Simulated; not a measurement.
Consider the substitution at a C–Si bond: `C=C[Si](F)(F)Cl` + `B[NH][GeH3]` → `B[N]([GeH3])C=C` + `F[SiH](F)Cl`.

Calculated with an electronic-structure code (gas phase, PBE0-D4/def2-TZVP geometries, no zero-point term in ΔE). CCSD(T)/CBS adds triple-zeta CCSD(T) − MP2 to the extrapolated MP2 energy (def2 sets, frozen cores). DFT in def2-TZVPP. For Ge outer-core shells are correlated without core-valence functions, which leaves a few kJ/mol of doubt a bond. Scalar relativity is left out up to krypton. Each species was taken in one conformer, which may not be the lowest.

```json
{"level": "PBE0-D4", "ΔE (kJ/mol)": "46.5"}
{"level": "CCSD/def2-TZVPP", "ΔE (kJ/mol)": "50.2"}
{"level": "MP2/def2-QZVPP", "ΔE (kJ/mol)": "44.1"}
{"level": "HF/CBS(def2)", "ΔE (kJ/mol)": "57.8"}
```

Task: What does CCSD(T)/CBS give? (Estimate.)

Result: The calculation gave: +47.6 kJ/mol. The listed levels differ from it by -1.1, 2.6, -3.5, 10.2 kJ/mol.

Largest T1 diagnostic among the species: 0.013.

From PBE to PBE0 (25 % exact exchange), in def2-TZVPP and without D4, ΔE moves by +3.1 kJ/mol. In def2-TZVPP, CCSD(T) changes the Hartree–Fock value by −10.9 kJ/mol (the triples alone add −2.6 kJ/mol) and MP2 changes it by −14.2 kJ/mol.

CCSD(T)/CBS has its own doubt, a few kJ/mol and more with outer-core shells, so smaller differences from it don't rank the levels.

Wall-clock times of runs on species here (5 to 13 atoms): PBE0-D4/def2-TZVPP single point (4 runs), 3.2 to 9 s each on 2 to 4 threads, plus one NVIDIA H100 GPU for one of the runs; PBE0-D4/def2-TZVP vibrational analysis (3 runs), 52 s to 2.5 min each on 2 to 4 threads. The processor was AMD EPYC 7R13 (where recorded). Some hosts and some GPUs were shared, and the program was a development build.
